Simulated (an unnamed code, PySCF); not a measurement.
Reaction 4 R1 → 4 P1 + P2, each structure at its B3LYP-D3(BJ)/def2-TZVP stationary point, reached from a drawn start (curvature not checked).
R1: C2H6 (SMILES CC), charge 0, multiplicity 1.
P1: CH4 (SMILES C), charge 0, multiplicity 1.
P2, C4H8 (SMILES C1CCC1) (charge 0, multiplicity 1):
| atom | x (Å) | y (Å) | z (Å) |
|---|---|---|---|
| C | 0.3016 | 0.8778 | -0.5681 |
| C | 1.0412 | -0.2798 | 0.1482 |
| C | -0.3150 | -0.7139 | 0.7585 |
| C | -1.0277 | 0.1159 | -0.3386 |
| H | 0.3404 | 1.7988 | 0.0155 |
| H | 0.5867 | 1.1050 | -1.5952 |
| H | 1.4136 | -1.0177 | -0.5640 |
| H | 1.8477 | -0.0208 | 0.8338 |
| H | -0.5312 | -1.7809 | 0.8100 |
| H | -0.4650 | -0.2804 | 1.7484 |
| H | -1.2889 | -0.5008 | -1.1999 |
| H | -1.9032 | 0.6966 | -0.0487 |

P less R. No zero-point or thermal terms.

Cores are frozen in the correlated methods. CBS: X⁻³ extrapolation of the correlation energy, Hartree–Fock from the larger set.

The values were computed with the unnamed code (Gaussian basis) for Hartree–Fock, density functionals and correlated methods; PySCF for M06-2X and the D3/D4 terms. Each number belongs to the level named beside it.

The comparison value is 19.93 kcal/mol (MP2/CBS(cc-pVTZ, cc-pVQZ) + ΔCCSD(T)/cc-pVTZ). It is a level with limits of its own, not the exact answer.

Order these levels by how close they come to the comparison value for the reaction energy, closest first: PBE/def2-TZVPP, BLYP/def2-TZVPP, M06-2X/def2-TZVPP, SVWN5/def2-TZVPP, BHLYP-D3(BJ)/def2-TZVPP. Give each level's value less the comparison value.

PBE/def2-TZVPP (-0.28 kcal/mol), BLYP/def2-TZVPP (-0.73 kcal/mol), M06-2X/def2-TZVPP (1.10 kcal/mol), SVWN5/def2-TZVPP (2.73 kcal/mol), BHLYP-D3(BJ)/def2-TZVPP (2.93 kcal/mol)

The unnamed code is a program for electronic structure.
